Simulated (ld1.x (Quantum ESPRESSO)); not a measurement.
## Al (Z = 13): PAW pseudisation with LDA (PZ), scalar-relativistic reference atom.

- Element: aluminium
- Generator: ld1.x (Quantum ESPRESSO) 7.5
- Type: PAW
- Functional: LDA (PZ)
- Relativity: scalar-relativistic
- Frozen core: [Ne]
- Valence charge: 3
- Reference configuration: 3s2 3p1
- Partial waves: 3s (bound): rcut 1.65, rcutus 1.90 bohr; 3s channel at 0.7 Ry: rcut 1.65, rcutus 1.90 bohr; 3p (bound): rcut 1.65, rcutus 1.95 bohr; 3p channel at 1.45 Ry: rcut 1.65, rcutus 1.95 bohr
- Local potential: all-electron potential smoothed inside 1.90 bohr (lloc = -2)
- Core correction: Bessel-smoothed model core, default radius (core density twice the valence density)
- Augmentation charge: PSQ, inside the norm-conserving radii

All-electron outer shells of the reference configuration (LDA (PZ), scalar-relativistic, ld1.x):

```
shell  level (eV)  outermost node (bohr)  outermost maximum (bohr)
   2s     -107.50                   0.17                      0.50
   2p      -69.71                      –                      0.43
   3s       -7.84                   0.80                      2.06
   3p       -2.79                   0.82                      2.64
```

Problem. Does the generator finish with these settings?

Solution. Yes, a potential is produced and its reference levels are reproduced.

Problem. Estimate the cutoffs (Ry, on a coarse ladder) from which the occupation-weighted sum of valence levels, in a spherical-Bessel basis at the reference potential, stays within 10 and 1 mRy of its value at 400 Ry.

Solution. 8 Ry and 12 Ry.

Problem. Does the potential have ghost states?

Solution. No extra level below or beside the all-electron valence levels (s, p, d, f tested).

Problem. Is the overlap operator S = 1 + Σ q|β⟩⟨β| positive definite (Bessel basis up to 400 Ry)?

Solution. Yes: its lowest eigenvalue is 0.48 (s channel).

Problem. Which valence shell sets the plane-wave cutoff?

Solution. 3s: its level needs 10 Ry to come within 1 mRy, against 6 Ry for 3p.

Problem. Tests: 3s2 3p0; 3s1 3p0; 3s2 3p0.5; 3s0 3p3; 3s2 3p1.3; 3s1 3p2; 3s1 3p1. Which has the largest error in its energy relative to the reference configuration, and how large is it?

Solution. 3s1 3p0, with -26 meV (all-electron minus pseudo) on +25.22 eV.

Timing: the calculation behind this needed 1.4 s on one thread (processor not recorded).
